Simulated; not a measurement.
Program: an electronic-structure code. Geometries: PBE0-D4/def2-TZVP. ΔE: electronic, gas phase. CCSD(T)/CBS is the MP2 limit (def2-TZVPP, def2-QZVPP) plus CCSD(T) − MP2 in def2-TZVPP, frozen cores. This one scheme is used for every species. DFT in def2-TZVPP. Each species was taken in one conformer, which may not be the lowest.

`OBO` + `CCC(C)S` → `CC(S)BO` + `CCO`  (formal exchange of groups at a B–O bond)

`OBO`:

Cartesian coordinates in Å:
```
O -0.230 -0.942 -0.504
B -0.141 0.174 0.274
O 0.829 1.083 0.020
H -0.946 -1.525 -0.248
H -0.894 0.381 1.183
H 1.382 0.829 -0.725
```

`CCC(C)S`:

Cartesian coordinates in Å:
```
C 1.591 -0.937 -0.542
C 0.734 0.292 -0.310
C -0.704 0.003 0.096
C -1.516 1.280 0.219
S -0.841 -0.855 1.702
H 2.576 -0.660 -0.923
H 1.745 -1.496 0.384
H 1.131 -1.610 -1.272
H 0.695 0.886 -1.233
H 1.191 0.931 0.453
H -1.170 -0.646 -0.652
H -2.559 1.069 0.464
H -1.107 1.927 1.000
H -1.488 1.833 -0.723
H -0.279 -2.016 1.335
```

`CC(S)BO`:

Z-matrix (Å, degrees):
```
C
C 1 1.518
H 1 1.093 2 110.2
H 1 1.092 2 111.8 3 119.9
H 1 1.095 2 111.8 3 -120.4
S 2 1.840 1 107.8 3 178.0
B 2 1.575 1 116.9 3 66.0
H 2 1.092 1 110.1 3 -64.8
H 6 1.343 2 97.3 1 179.2
O 7 1.352 2 123.5 1 12.9
H 7 1.200 2 120.2 1 -168.7
H 10 0.962 7 113.7 2 -2.0
```

`CCO`:

Cartesian coordinates in Å:
```
C 0.812 0.335 0.249
C -0.472 -0.459 0.146
O -1.471 0.206 -0.599
H 1.543 -0.187 0.873
H 0.623 1.318 0.685
H 1.265 0.480 -0.737
H -0.902 -0.612 1.139
H -0.269 -1.454 -0.274
H -1.128 0.371 -1.481
```

```json
{"level": "PBE-D4", "ΔE (kJ/mol)": "174.4", "difference from CCSD(T)/CBS": "-13.3"}
{"level": "r2SCAN-D4", "ΔE (kJ/mol)": "182.3", "difference from CCSD(T)/CBS": "-5.4"}
{"level": "PBE0-D4", "ΔE (kJ/mol)": "180.1", "difference from CCSD(T)/CBS": "-7.6"}
{"level": "ωB97X-V", "ΔE (kJ/mol)": "182.1", "difference from CCSD(T)/CBS": "-5.6"}
{"level": "ωB97M-V", "ΔE (kJ/mol)": "184.5", "difference from CCSD(T)/CBS": "-3.2"}
{"level": "B2PLYP", "ΔE (kJ/mol)": "184.7", "difference from CCSD(T)/CBS": "-3.0"}
{"level": "r2SCAN", "ΔE (kJ/mol)": "181.5", "difference from CCSD(T)/CBS": "-6.2"}
{"level": "HF/def2-TZVPP", "ΔE (kJ/mol)": "187.6", "difference from CCSD(T)/CBS": "-0.1"}
{"level": "MP2/def2-TZVPP", "ΔE (kJ/mol)": "194.2", "difference from CCSD(T)/CBS": "6.5"}
{"level": "SCS-MP2/def2-TZVPP", "ΔE (kJ/mol)": "189.8", "difference from CCSD(T)/CBS": "2.1"}
{"level": "HF/def2-QZVPP", "ΔE (kJ/mol)": "187.9", "difference from CCSD(T)/CBS": "0.2"}
{"level": "MP2/def2-QZVPP", "ΔE (kJ/mol)": "195.1", "difference from CCSD(T)/CBS": "7.4"}
{"level": "SCS-MP2/def2-QZVPP", "ΔE (kJ/mol)": "190.9", "difference from CCSD(T)/CBS": "3.2"}
{"level": "HF/CBS(def2)", "ΔE (kJ/mol)": "188.0", "difference from CCSD(T)/CBS": "0.3"}
{"level": "MP2/CBS(def2)", "ΔE (kJ/mol)": "195.6", "difference from CCSD(T)/CBS": "7.9"}
{"level": "CCSD/CBS(def2)", "ΔE (kJ/mol)": "188.3", "difference from CCSD(T)/CBS": "0.6"}
{"level": "CCSD(T)/CBS", "ΔE (kJ/mol)": "187.7", "difference from CCSD(T)/CBS": "0"}
```

Largest T1 diagnostic among the species: 0.013.

From PBE to PBE0 (25 % exact exchange), in def2-TZVPP and without D4, ΔE moves by +5.9 kJ/mol. The D4 term adds +3.1 kJ/mol with B3LYP and +1.9 kJ/mol with PBE0; it sums over pairs of atoms, weighted by their polarisabilities, and B3LYP, whose exchange is more repulsive, gets the larger term.

B3LYP here is the variant with VWN-RPA as its local correlation; programs differ in this.

CCSD(T)/CBS has its own doubt, a few kJ/mol and more with outer-core shells, so smaller differences from it don't rank the levels.

Wall-clock times of runs on species here (6 to 15 atoms): PBE-D4/def2-TZVPP single point (4 runs), 2.1 to 3.8 s each on 2 to 4 threads; r2SCAN-D4/def2-TZVPP single point (4 runs), 3.2 to 5.5 s each on 2 to 4 threads; wB97X-V/def2-TZVPP single point (4 runs), 5.5 to 9 s each on 2 to 4 threads; CCSD(T)/def2-QZVPP single point, 23 s on one NVIDIA H100 GPU, with 2 threads; MP2/def2-QZVPP single point (3 runs), 15 to 42 s each on 2 to 4 threads; PBE0-D4/def2-TZVP vibrational analysis (2 runs), 63 s to 4.3 min each on 2 to 4 threads. They ran on various AMD EPYC, Arm Neoverse and Intel Xeon processors (where recorded). Some hosts and some GPUs were shared, so the times are rough. The program was a development build.
